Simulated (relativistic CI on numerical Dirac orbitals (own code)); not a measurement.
## Np XLV: computed level list

Calculated at this level of theory: Dirac-Coulomb-Breit CI, orbitals from a KLI potential per configuration, model QED (radiative potential, 1s self-energy scaled to tabulated hydrogen-like ionisation energies), unscaled Slater integrals (own radial code, finite nucleus).

Configurations in the expansion (outside the closed core [Ar] 3d10): 4s2 4p6 4d10 4f3, 4s2 4p6 4d9 4f4, 4s2 4p6 4d10 4f2 5s, 4s2 4p5 4d10 4f4, 4s2 4p6 4d10 4f2 5p, 4s2 4p6 4d10 4f 5s2, 4s 4p6 4d10 4f4, 4s2 4p4 4d10 4f5, 4s2 4p6 4d10 4f 5s 5p, 4s2 4p6 4d10 4f2 5d, 4s2 4p6 4d9 4f3 5s, 4s2 4p6 4d10 4f 5p2, 4s2 4p6 4d10 4f 5s 5d, 4s2 4p6 4d9 4f2 5s2, 4s2 4p6 4d10 4f2 5f, 4s2 4p6 4d9 4f3 5p, 4s2 4p6 4d10 4f 5p 5d, 4p6 4d10 4f5, 4s2 4p6 4d10 4f2 5g, 4s2 4p6 4d10 4f2 6s, 4s2 4p6 4d10 4f 5d2, 4s2 4p5 4d10 4f3 5s, 4s2 4p6 4d10 4f2 6p, 4s2 4p5 4d10 4f2 5s2, 4s2 4p6 4d10 4f2 6d, 4s2 4p6 4d10 4f2 6g, 4s2 4p6 4d10 4f2 7s, 4s 4p6 4d10 4f2 5s2, 4p6 4d10 4f4 5s. Levels of other configurations are missing.

```tsv
No.	Configuration	Term	J	E (cm⁻¹)	%	Next component (%)	Landé g
41	4s2 4p6 4d10 4f3	2F°	7/2	560808	68	20 2G°	1.106
42	4d9 4f4(3H)	4H	9/2	2422185	21	17 6I	0.946
43	4d9 4f4(5I)	6H	7/2	2434119	21	21 4H	0.810
44	4d9 4f4(5I)	6H	5/2	2456382	29	21 6G	0.694
45	4d9 4f4(3H)	4I	11/2	2457106	20	16 6K	0.941
46	4d9 4f4(5I)	6G	3/2	2465962	52	28 4F	0.352
47	4d9 4f4(3F)	4P	1/2	2478536	35	19 4D	1.697
48	4d9 4f4(3F)	4D	3/2	2486748	21	13 4P	1.148
49	4s2 4p6 4d9 4f4	4K	13/2	2493573	20	20 4L	0.943
50	4d9 4f4(3F)	4D	5/2	2497303	18	15 4F	1.191
51	4d9 4f4(1D)	2G	9/2	2513401	15	15 4G	1.043
52	4d9 4f4(5I)	6H	11/2	2514033	25	24 6I	1.090
53	4d9 4f4(5I)	6H	9/2	2534624	32	11 6G	1.081
54	4d9 4f4(5I)	6I	13/2	2535765	30	20 6K	1.081
55	4d9 4f4(3D)	4F	7/2	2540262	18	14 6F	1.187
56	4d9 4f4(5I)	4I	9/2	2545715	24	14 2H	1.030
57	4d9 4f4(5F)	6P	3/2	2546193	34	26 6D	1.860
58	4d9 4f4(5G)	6F	5/2	2549819	31	21 6D	1.326
59	4d9 4f4(5G)	6G	7/2	2553873	18	15 4F	1.098
60	4d9 4f4(5I)	6K	15/2	2556107	24	18 4K	1.082
61	4d9 4f4(5I)	6G	7/2	2559299	22	19 4H	0.961
62	4d9 4f4(5I)	6G	5/2	2561740	25	23 4G	0.766
63	4s2 4p6 4d9 4f4	4I	13/2	2567169	21	20 6H	1.093
64	4d9 4f4(5I)	4K	11/2	2571848	37	14 4I	0.940
65	4d9 4f4(3K)	4H	7/2	2574429	38	18 2G	0.896
66	4d9 4f4(3K)	4L	17/2	2576701	24	16 4M	1.086
67	4d9 4f4(3G)	4D	5/2	2583272	24	20 6G	1.195
68	4d9 4f4(3K)	4M	19/2	2584604	27	17 4L	1.064
69	4d9 4f4(5G)	6F	1/2	2585407	30	29 4D	0.715
70	4d9 4f4(3F)	4G	11/2	2585856	21	13 4H	1.137
71	4d9 4f4(5D)	6D	7/2	2586878	26	24 4D	1.347
72	4d9 4f4(3H)	4K	15/2	2587078	26	22 4L	1.077
73	4d9 4f4(1L)	2N	21/2	2589382	28	24 4M	1.053
74	4d9 4f4(3M)	4L	13/2	2589657	28	27 2K	0.959
75	4d9 4f4(3G)	4I	15/2	2589858	26	21 2K	1.096
76	4d9 4f4(3L)	4I	9/2	2590931	28	22 4H	0.960
77	4s2 4p6 4d9 4f4	4H	11/2	2592667	20	19 6H	1.068
78	4d9 4f4(1G)	2D	3/2	2592919	19	19 4D	1.078
79	4d9 4f4(1D)	2F	7/2	2594729	16	15 4H	1.041
80	4d9 4f4(3G)	4G	5/2	2599022	19	16 2F	1.008
81	4d9 4f4(3G)	4D	3/2	2601296	24	21 6F	1.029
82	4d9 4f4(5S)	6D	9/2	2606945	29	24 4F	1.323
83	4d9 4f4(3F)	4H	13/2	2608363	19	16 4I	1.073
84	4d9 4f4(3K)	4H	9/2	2608922	19	13 2H	1.043
85	4d9 4f4(3K)	4H	11/2	2609981	18	17 4I	1.027
86	4d9 4f4(3F)	2F	5/2	2610025	18	16 6D	1.130
87	4d9 4f4(3G)	4D	1/2	2614750	45	19 2P	0.723
88	4d9 4f4(3K)	4K	17/2	2615252	24	21 2L	1.080
89	4d9 4f4(5G)	6D	3/2	2621272	35	20 4D	1.251
90	4d9 4f4(3F)	4G	11/2	2623374	28	20 6F	1.204
91	4d9 4f4(5G)	6D	1/2	2625865	43	25 4D	2.127
92	4d9 4f4(5F)	4G	7/2	2626328	23	18 2G	0.991
93	4d9 4f4(5I)	4L	13/2	2627617	23	17 4I	1.008
94	4d9 4f4(3G)	4I	15/2	2630889	25	17 4L	1.105
95	4d9 4f4(3G)	4F	9/2	2635019	21	15 2G	1.219
96	4d9 4f4(3K)	2M	17/2	2635174	28	23 4L	1.026
97	4d9 4f4(3D)	4F	5/2	2637248	18	16 6G	0.984
98	4d9 4f4(3F)	4H	13/2	2637369	33	18 2I	1.136
99	4d9 4f4(3F)	4D	3/2	2638057	19	18 2D	1.126
100	4s2 4p6 4d9 4f4	4F	5/2	2638593	18	14 2F	1.092
101	4d9 4f4(3K)	4H	7/2	2640468	19	15 2G	1.007
102	4d9 4f4(5G)	6H	13/2	2643931	21	20 4K	1.075
103	4s2 4p6 4d9 4f4	2F	5/2	2646471	17	16 4F	1.091
104	4d9 4f4(1L)	2M	19/2	2647350	29	22 4L	1.063
105	4d9 4f4(3F)	4G	9/2	2647693	19	18 2G	1.101
106	4d9 4f4(3G)	4I	11/2	2648309	27	24 2I	0.990
107	4d9 4f4(5I)	6I	13/2	2652579	19	19 2I	1.098
108	4d9 4f4(5G)	4I	9/2	2653090	23	13 2H	0.985
109	4d9 4f4(3K)	2L	15/2	2655010	30	18 2K	1.009
110	4d9 4f4(5D)	6F	9/2	2657345	19	15 4G	1.180
```

Energies count from the lowest computed level; ° marks odd parity. Percentages are summed over parent terms; the parents shown are those of the largest component, closed shells are left out there.

The mean weight of the leading LS term, summed over parents, in these 70 levels is 26 %, and that of the leading jj configuration (from the same eigenvectors) 82 %, so the LS labels are nominal.

At this charge energies of transitions that change n are usually good to better than 1 %, and those within a shell (Δn = 0) to a few per cent.

LS names give the leading component of a level, which can be under half, so a name can repeat, a term be missing and a line seem to break the LS rules.

Run time: the calculation behind this took 11 s of wall time on one thread (processor not recorded).
